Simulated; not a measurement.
Species: Sm4+. Configuration: [Xe] 4f4. Calculated with a radial shooting solver on a logarithmic mesh with Libxc functionals: Dirac Kohn-Sham, BLYP, spin-unpolarised, spherical densities, finite nucleus; open shells are shared between the two j in proportion to 2j + 1; Fermi nuclear charge, rms radius 5.0819 fm.

Unscreened Slater integrals over Kohn-Sham orbitals (eV). Large and small components are both included.

\begin{tabular}{lr}
integral & value \\ \hline
F0(4f7/2,4f7/2) & 29.512 \\
F2(4f7/2,4f7/2) & 14.112 \\
F4(4f7/2,4f7/2) & 8.8690 \\
F6(4f7/2,4f7/2) & 6.3846 \\
F0(4f7/2,4f5/2) & 29.643 \\
F2(4f7/2,4f5/2) & 14.176 \\
F4(4f7/2,4f5/2) & 8.9095 \\
G2(4f7/2,4f5/2) & 14.147 \\
G4(4f7/2,4f5/2) & 8.8924 \\
G6(4f7/2,4f5/2) & 6.4018 \\
F0(4f7/2,5p3/2) & 18.921 \\
F2(4f7/2,5p3/2) & 6.6480 \\
G2(4f7/2,5p3/2) & 3.3144 \\
G4(4f7/2,5p3/2) & 2.6159 \\
F0(4f7/2,5p1/2) & 19.675 \\
G4(4f7/2,5p1/2) & 2.9476 \\
F0(4f5/2,4f5/2) & 29.776 \\
F2(4f5/2,4f5/2) & 14.241 \\
F4(4f5/2,4f5/2) & 8.9512 \\
F0(4f5/2,5p3/2) & 18.953 \\
F2(4f5/2,5p3/2) & 6.6114 \\
G2(4f5/2,5p3/2) & 3.2597 \\
G4(4f5/2,5p3/2) & 2.5792 \\
F0(4f5/2,5p1/2) & 19.711 \\
G2(4f5/2,5p1/2) & 3.7274 \\
F0(5p3/2,5p3/2) & 15.810 \\
F2(5p3/2,5p3/2) & 8.5773 \\
F0(5p3/2,5p1/2) & 16.181 \\
G2(5p3/2,5p1/2) & 8.7011 \\
F0(5p1/2,5p1/2) & 16.590 \\
\end{tabular}

Time and hardware: the run behind this took 0.19 s of wall time on one thread (processor not recorded).
